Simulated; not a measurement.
Results of a calculation; reference values are marked as such.
The phosphorus ion P3+, 12 electrons, occupied as [Ne] 3s2.

Code: a radial shooting solver on a logarithmic mesh with Libxc functionals. Model: Dirac Kohn-Sham, BP86, spin-unpolarised, spherical densities, finite nucleus; Fermi nuclear charge, rms radius 3.1889 fm.

Energy parts (eV):
| part | energy |
|---|---|
| total | -9250.039 |
| kinetic | 9286.287 |
| electron-nucleus | -21610.469 |
| Hartree | 3678.889 |
| exchange-correlation | -604.747 |

Orbitals (lengths in bohr, moments of r in powers of bohr):
| orbital | occ. | eigenvalue (eV) | <r^2> |
|---|---|---|---|
| 1s1/2 | 2 | -2125.081 | 0.01444 |
| 2s1/2 | 2 | -212.5541 | 0.3200 |
| 2p1/2 | 2 | -163.7906 | 0.2906 |
| 2p3/2 | 4 | -162.8652 | 0.2931 |
| 3s1/2 | 2 | -45.7685 | 3.172 |
| 3p1/2 | 0 | -35.5443 | 3.862 |
| 3p3/2 | 0 | -35.4498 | 3.881 |
| 3d3/2 | 0 | -21.8636 | 5.669 |
| 3d5/2 | 0 | -21.8590 | 5.672 |

The highest occupied level is 3s1/2 at -45.768 eV. For comparison, the ionisation energy in NIST's Atomic Spectra Database is 51.444 eV (measured). In exact Kohn-Sham theory the highest level is minus the ionisation energy, but local and semilocal functionals leave it too shallow, through self-interaction and a potential that decays too fast; potentials with the right tail come closer.

The calculation behind this took 0.07 s on one thread (processor not recorded).
